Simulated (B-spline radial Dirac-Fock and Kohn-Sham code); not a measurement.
## Widths and yields of inner-shell holes in No²⁺

System: the No²⁺ ion, [Rn] 5f14.

Input of the calculation (task.json; shells as n, l, electrons):

```json
{"items": [{
  "Z": 102,
  "q": 2,
  "cfg": [[1, 0, 2], [2, 0, 2], [2, 1, 6], [3, 0, 2], [3, 1, 6], [3, 2, 10], [4, 0, 2], [4, 1, 6], [4, 2, 10], [4, 3, 14], [5, 0, 2], [5, 1, 6], [5, 2, 10], [5, 3, 14], [6, 0, 2], [6, 1, 6]],
  "A": 259,
  "rrms": 5.8989,
  "do": ["binding", "quiet", "decay"],
  "holes": ["K", "L1", "L2", "L3", "M1", "M2", "M3", "M4", "M5", "N1", "N2", "N3", "N4", "N5", "N6", "N7"]
}]}
```

Launch: `python xray_run.py task.json out`

Model: one-electron (LDA, Dirac) transition rates at Dirac-Fock energies. Program: a B-spline atomic structure program.

Partial widths are in eV. Coster-Kronig decay leaves a hole in the same principal shell; its rates are the weakest part of the model, often 1.5 to 2.5 times too large and more for N holes. Holes without an open Auger channel, or with an unreliable SCF state, are not listed.

```tsv
hole	radiative	Auger	Coster-Kronig	total	fluorescence yield	lifetime (fs)
K (1s)	137	2.53	0	139	0.982	0.00473
L1 (2s)	4.22	2.39	11.2	17.8	0.236	0.0369
L2 (2p1/2)	7.09	3.16	2.61	12.9	0.551	0.0512
L3 (2p3/2)	5.78	5.16	0	10.9	0.528	0.0601
M1 (3s)	0.223	1.91	19.2	21.4	0.0105	0.0308
M2 (3p1/2)	0.230	1.99	14.8	17.0	?	?
M3 (3p3/2)	0.260	3.06	9.24	12.6	0.0207	0.0524
M4 (3d3/2)	0.366	4.26	0.518	5.14	0.0712	0.128
M5 (3d5/2)	0.333	4.61	0	4.94	0.0673	0.133
N1 (4s)	0.0160	0.652	14.4	15.1	0.00106	0.0436
N2 (4p1/2)	0.0188	0.697	12.0	12.8	0.00148	0.0516
N3 (4p3/2)	0.0123	0.815	8.87	9.69	0.00127	0.0679
N4 (4d3/2)	0.00899	0.970	5.40	6.38	0.00141	0.103
N5 (4d5/2)	0.00701	1.11	4.93	6.04	0.00116	0.109
N6 (4f5/2)	0.000306	0.998	0	0.999	0.000306	0.659
N7 (4f7/2)	0.000268	1.06	0	1.06	0.000251	0.618
```

Problem. What are the fluorescence yield and the lifetime of the M2 (3p1/2) hole?

Solution. The yield is the radiative width over the total, 0.0135, and the lifetime is ħ/Γ = 0.0388 fs.
